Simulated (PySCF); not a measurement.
**[Ra(H2O)9]2+ at several levels of theory**

Computed with PySCF 2.14.0 (density fitting, no spin-orbit coupling) at the geometry relaxed with BP86:

```xyz
28
[Ra(H2O)9]2+ (singlet)
Ra    0.0000    0.0000    0.0000
O     2.1002    0.0000    2.1016
H     2.0797    0.0000    3.0790
H     3.0575    0.0000    1.9013
O    -1.0501    1.8188    2.1016
H    -1.0398    1.8011    3.0790
H    -1.5288    2.6479    1.9013
O    -1.0501   -1.8188    2.1016
H    -1.0399   -1.8011    3.0790
H    -1.5288   -2.6479    1.9013
O     2.1002    0.0000   -2.1016
H     3.0575    0.0000   -1.9013
H     2.0797    0.0000   -3.0790
O    -1.0501    1.8188   -2.1016
H    -1.5288    2.6479   -1.9013
H    -1.0398    1.8011   -3.0790
O    -1.0501   -1.8188   -2.1016
H    -1.5288   -2.6479   -1.9013
H    -1.0399   -1.8011   -3.0790
O     1.4512    2.5134    0.0000
H     1.7522    3.0348    0.7699
H     1.7522    3.0348   -0.7699
O    -2.9023    0.0000    0.0000
H    -3.5043    0.0000    0.7699
H    -3.5043    0.0000   -0.7699
O     1.4511   -2.5134    0.0000
H     1.7521   -3.0348    0.7699
H     1.7521   -3.0348   -0.7699
```

| level | basis | state | HOMO (eV) | gap (eV) | charge on Ra1 (e) | dipole about the centre of mass (D) | largest force component (eV/Å) |
| --- | --- | --- | --- | --- | --- | --- | --- |
| BP86 | Ra CRENBL with ECP78, O def2-SVP, H def2-SVP | singlet | -13.28 | 6.29 | 0.65 | 0.00 | 0.01 |
| PBE | the same | singlet | -13.18 | 5.94 | 0.59 | 0.00 | 0.05 |
| TPSS | the same | singlet | -13.33 | 6.35 | 0.71 | 0.00 | 0.11 |
| CAM-B3LYP | the same | singlet | -16.61 | 10.97 | 0.75 | 0.00 | 0.58 |
| BP86 | Ra CRENBL with ECP78, O def2-TZVP, H def2-TZVP | singlet | -13.60 | 6.26 | 1.54 | 0.00 | 0.39 |

Charges are Mulliken's, which hang on the basis. The relaxation used the grid (50, 194), these runs (75, 302) or, all-electron (x2c bases, spin-free X2C Hamiltonian), (99, 590).

Problem. What does PBE0 with Ra CRENBL with ECP78, O def2-SVP, H def2-SVP give here?

Solution. state singlet, HOMO (eV) -15.10, gap (eV) 8.74, charge on Ra1 (e) 0.82, dipole about the centre of mass (D) 0.00, largest force component (eV/Å) 0.70. Time: 32 s on 4 threads of Arm Neoverse V2 (shared host), from an already converged density.

In the first row's basis the gap widens with exact exchange: 5.9 to 6.3 eV for PBE, BP86, TPSS (none); 8.7 eV for PBE0 (a fixed share); 11.0 eV for CAM-B3LYP (rising or full at long range).

No frequency check is given that shows the relaxed geometry to be a minimum.
